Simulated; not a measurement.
Calculated with an electronic-structure code (gas phase, PBE0-D4/def2-TZVP geometries, no zero-point term in ΔE). CBS: MP2 limit from def2 TZ/QZ plus the TZ coupled-cluster correction, frozen cores. Functionals use def2-TZVPP. B3LYP here is the variant with VWN-RPA as its local correlation; programs differ in this. Elements past krypton have def2 core potentials. For Ge, Sn outer-core shells are correlated without core-valence functions, which leaves a few kJ/mol of doubt a bond. Scalar relativity is left out up to krypton. One conformer a species, not always the lowest.

Consider the formal exchange of groups at a C–Ge bond: `[CH3][GeH2][C]#CF` + `[NH2][SnH2][Cl]` → `[CH3][SnH]([NH2])[Cl]` + `FC#[C][GeH3]`.

Task: Is it downhill or uphill in electronic energy at CCSD(T)/CBS, and by how much? (Best estimate.)

Result: Computed: Nearly level: ΔE = +1.2 kJ/mol.

Task: What do these levels give: r2SCAN-D4, PBE0-D4, B3LYP-D4, PBE, r2SCAN, B3LYP, MP2/def2-TZVPP, SCS-MP2/def2-TZVPP, MP2/def2-QZVPP, SCS-MP2/def2-QZVPP, HF/CBS(def2), MP2/CBS(def2)? (Best estimate.)

Result: Computed: r2SCAN-D4 7.2, PBE0-D4 7.0, B3LYP-D4 5.7, PBE 7.8, r2SCAN 7.5, B3LYP 7.2, MP2/def2-TZVPP 4.7, SCS-MP2/def2-TZVPP 5.7, MP2/def2-QZVPP 1.1, SCS-MP2/def2-QZVPP 2.4, HF/CBS(def2) 6.9, MP2/CBS(def2) -0.7 kJ/mol.

Largest T1 diagnostic among the species: 0.013.

Wall-clock times of runs on species here (7 to 10 atoms): PBE0-D4/def2-TZVPP single point (4 runs), 1.6 to 2.8 s each; PBE0-D4/def2-TZVP vibrational analysis (3 runs), 54 s to 2.7 min each. They ran on 2 to 4 threads of various AMD EPYC, Arm Neoverse and Intel Xeon processors. The hosts were shared, so the times are rough. The program was a development build.
